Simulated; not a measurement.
A set of 12 reactions (atomization), with CCSD(T)/CBS values in kJ/mol:

```json
{"reaction": "`[SiH3]C[O][SnH3]` → C• + 8 H• + O• + Si• + Sn•", "ΔE": "3661.4"}
{"reaction": "`F[SiH2]B1CO[SiH2]1` → B• + C• + F• + 6 H• + O• + 2 Si•", "ΔE": "4324.8"}
{"reaction": "`[CH3][SbH]`• → C• + 4 H• + Sb•", "ΔE": "1780.8"}
{"reaction": "`COB(Br)OC` → B• + Br• + 2 C• + 6 H• + 2 O•", "ΔE": "4806.2"}
{"reaction": "`[CH3][GeH2][CH2]N` → 2 C• + Ge• + 9 H• + N•", "ΔE": "4449.1"}
{"reaction": "`C[CH](C)[Sn][F]` → 3 C• + F• + 7 H• + Sn•", "ΔE": "4496.6"}
{"reaction": "`[SiH3][SnH2][Cl]` → Cl• + 5 H• + Si• + Sn•", "ΔE": "2084.8"}
{"reaction": "`O=C1O[SiH2]1` → C• + 2 H• + 2 O• + Si•", "ΔE": "2363.9"}
{"reaction": "`C[O][Cd][Cl]` → C• + Cd (atom) + Cl• + 3 H• + O•", "ΔE": "2142.5"}
{"reaction": "`[SiH3]B1C[SiH]1[SiH3]` → B• + C• + 9 H• + 3 Si•", "ΔE": "4445.3"}
{"reaction": "`C=C1C=CCC1` → 6 C• + 8 H•", "ΔE": "6162.5"}
{"reaction": "`F[SiH]1CO1` → C• + F• + 3 H• + O• + Si•", "ΔE": "2714.3"}
```

Computed with an electronic-structure code on PBE0-D4/def2-TZVP structures; ΔE is electronic, products minus reactants. CCSD(T)/CBS is the MP2 limit (def2-TZVPP, def2-QZVPP) plus CCSD(T) − MP2 in def2-TZVPP, frozen cores. This one scheme is used for every species, atoms too. Functionals use def2-TZVPP. B3LYP here is the variant with VWN-RPA as its local correlation; programs differ in this. Open shells (•) are unrestricted, without spin–orbit coupling. Spin–orbit coupling would lower the free atoms: a little for B, C, Cl, F, O, Si; clearly for Br, Ge; strongly for Sn. Elements past krypton have def2 core potentials. Bonds to Br, Cd, Ge, Sb, Sn are less sure, by a few kJ/mol each and by 10 to 20 or more in all where they break to atoms, as the def2 sets lack core-valence functions. Scalar relativity is left out up to krypton. One conformer a species, not always the lowest.

**Question.** Give the mean, mean absolute and largest difference (level minus CCSD(T)/CBS, kJ/mol) for: PBE0-D4, B3LYP-D4, ωB97X-V, B2PLYP, r2SCAN, B3LYP, HF/def2-TZVPP, MP2/def2-TZVPP, CCSD/def2-TZVPP, MP2/def2-QZVPP, SCS-MP2/def2-QZVPP, HF/CBS(def2), MP2/CBS(def2), CCSD/CBS(def2). (Estimate.)

**Answer.** The calculation gave: 
```json
{"level": "PBE0-D4", "mean": "-5.8", "mean absolute": "25.2", "largest": "98.0"}
{"level": "B3LYP-D4", "mean": "-9.6", "mean absolute": "17.5", "largest": "-33.9"}
{"level": "ωB97X-V", "mean": "12.6", "mean absolute": "13.8", "largest": "40.2"}
{"level": "B2PLYP", "mean": "-47.9", "mean absolute": "47.9", "largest": "-76.9"}
{"level": "r2SCAN", "mean": "2.7", "mean absolute": "20.3", "largest": "35.5"}
{"level": "B3LYP", "mean": "-43.1", "mean absolute": "43.4", "largest": "-68.5"}
{"level": "HF/def2-TZVPP", "mean": "-983.2", "mean absolute": "983.2", "largest": "-1533.8"}
{"level": "MP2/def2-TZVPP", "mean": "-51.7", "mean absolute": "54.8", "largest": "-114.9"}
{"level": "CCSD/def2-TZVPP", "mean": "-148.5", "mean absolute": "148.5", "largest": "-228.9"}
{"level": "MP2/def2-QZVPP", "mean": "5.1", "mean absolute": "45.5", "largest": "67.2"}
{"level": "SCS-MP2/def2-QZVPP", "mean": "0.7", "mean absolute": "18.4", "largest": "34.6"}
{"level": "HF/CBS(def2)", "mean": "-975.6", "mean absolute": "975.6", "largest": "-1528.1"}
{"level": "MP2/CBS(def2)", "mean": "43.4", "mean absolute": "57.0", "largest": "116.1"}
{"level": "CCSD/CBS(def2)", "mean": "-53.5", "mean absolute": "53.5", "largest": "-95.4"}
```

The largest T1 diagnostic in the set is 0.019, for `O=C1O[SiH2]1` (customary mark 0.02).

CCSD(T)/CBS is a level of theory with its own doubt, and the functionals carry their triple-zeta basis error, so these figures describe this set and don't rank the functionals.

Wall times of runs on species here (6 to 14 atoms): PBE0-D4/def2-TZVPP single point (12 runs), 1.9 to 5.5 s each on 2 to 4 threads, plus one NVIDIA H100 GPU for one of the runs; B3LYP-D4/def2-TZVPP single point (12 runs), 2.4 to 8 s each on 2 to 4 threads, plus one NVIDIA H100 GPU for one of the runs; wB97X-V/def2-TZVPP single point (12 runs), 3.5 to 14 s each on 2 to 4 threads, plus one NVIDIA H100 GPU for one of the runs; PBE0-D4/def2-TZVP relaxation (12 runs), 17 to 64 s each on 2 to 4 threads, plus one NVIDIA H100 GPU for one of the runs; PBE0-D4/def2-TZVP vibrational analysis (9 runs), 56 s to 3.5 min each on 2 to 4 threads, plus one NVIDIA H100 GPU for one of the runs; CCSD(T)/def2-TZVPP single point (12 runs), 11 s to 13 min each on 2 to 4 threads, plus one NVIDIA H100 GPU for one of the runs. They ran on various Arm Neoverse and Intel Xeon processors (where recorded). Some hosts and some GPUs were shared with other jobs. The program was a development build.
